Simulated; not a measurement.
C₆H₁₇GeNO₂ (`CC[N](C)[Ge]([CH3])([O]C)[O]C`), relaxed with RKS PBE0-D4/def2-TZVP in the Gaussian-basis code of the program from a PBE-D4/def2-SVP geometry. The force threshold is 0.005 eV/Å; the program also tests the step.

The species carries charge 0 and has multiplicity 1.

Start:

```xyz
27

C    -1.204   -1.754    1.855
C    -0.576   -0.361    1.985
N    -0.794    0.530    0.851
C    -2.137    1.041    0.670
Ge    0.435    0.719   -0.492
C     0.742    2.544   -1.092
O     0.013   -0.157   -2.019
C    -0.392   -1.511   -1.962
O     1.887   -0.077    0.225
C     3.058   -0.190   -0.560
H    -0.759   -2.309    1.004
H    -1.033   -2.349    2.776
H    -2.300   -1.703    1.692
H     0.518   -0.465    2.133
H    -0.975    0.139    2.901
H    -2.165    1.788   -0.149
H    -2.893    0.259    0.415
H    -2.497    1.554    1.594
H     1.387    3.071   -0.364
H    -0.220    3.085   -1.175
H     1.229    2.532   -2.085
H     0.377   -2.173   -1.497
H    -1.342   -1.651   -1.392
H    -0.565   -1.870   -3.000
H     3.540    0.798   -0.761
H     2.872   -0.678   -1.545
H     3.793   -0.811   -0.005
```

```json
{"step": "1", "energy (eV)": "-68586.9908", "largest force (eV/Å)": "0.563", "largest move (Å)": "0.000"}
{"step": "2", "energy (eV)": "-68587.1046", "largest force (eV/Å)": "0.248", "largest move (Å)": "0.042"}
{"step": "3", "energy (eV)": "-68587.1177", "largest force (eV/Å)": "0.030", "largest move (Å)": "0.027"}
{"step": "4", "energy (eV)": "-68587.1182", "largest force (eV/Å)": "0.016", "largest move (Å)": "0.016"}
{"step": "5", "energy (eV)": "-68587.1190", "largest force (eV/Å)": "0.027", "largest move (Å)": "0.052"}
{"step": "6", "energy (eV)": "-68587.1195", "largest force (eV/Å)": "0.030", "largest move (Å)": "0.049"}
{"step": "7", "energy (eV)": "-68587.1200", "largest force (eV/Å)": "0.041", "largest move (Å)": "0.049"}
{"step": "8", "energy (eV)": "-68587.1203", "largest force (eV/Å)": "0.033", "largest move (Å)": "0.032"}
{"step": "9", "energy (eV)": "-68587.1205", "largest force (eV/Å)": "0.029", "largest move (Å)": "0.038"}
{"step": "10", "energy (eV)": "-68587.1206", "largest force (eV/Å)": "0.017", "largest move (Å)": "0.029"}
{"step": "11", "energy (eV)": "-68587.1206", "largest force (eV/Å)": "0.009", "largest move (Å)": "0.017"}
{"step": "12", "energy (eV)": "-68587.1207", "largest force (eV/Å)": "0.004", "largest move (Å)": "0.016"}
{"step": "13", "energy (eV)": "-68587.1207", "largest force (eV/Å)": "0.004", "largest move (Å)": "0.009"}
{"step": "14", "energy (eV)": "-68587.1207", "largest force (eV/Å)": "0.004", "largest move (Å)": "0.012"}
{"step": "15", "energy (eV)": "-68587.1207", "largest force (eV/Å)": "0.003", "largest move (Å)": "0.007"}
```

End:

```xyz
27

C    -1.089   -1.713    1.891
C    -0.585   -0.282    2.011
N    -0.798    0.542    0.841
C    -2.160    0.935    0.585
Ge    0.434    0.709   -0.476
C     0.815    2.522   -1.025
O    -0.055   -0.092   -1.992
C    -0.469   -1.435   -1.964
O     1.842   -0.146    0.189
C     3.009   -0.241   -0.593
H    -0.549   -2.245    1.105
H    -0.936   -2.252    2.830
H    -2.156   -1.750    1.660
H     0.484   -0.297    2.233
H    -1.078    0.207    2.865
H    -2.209    1.631   -0.257
H    -2.825    0.094    0.341
H    -2.584    1.449    1.458
H     1.319    3.056   -0.220
H    -0.114    3.039   -1.265
H     1.447    2.516   -1.913
H     0.322   -2.104   -1.602
H    -1.352   -1.582   -1.329
H    -0.729   -1.734   -2.983
H     3.497    0.734   -0.724
H     2.809   -0.659   -1.587
H     3.710   -0.902   -0.078
```

It took 39 s on 4 threads of an AMD EPYC 7R13 on a shared host and a share of an NVIDIA H100 80 GB, with 1.2 GiB of host memory at the peak.
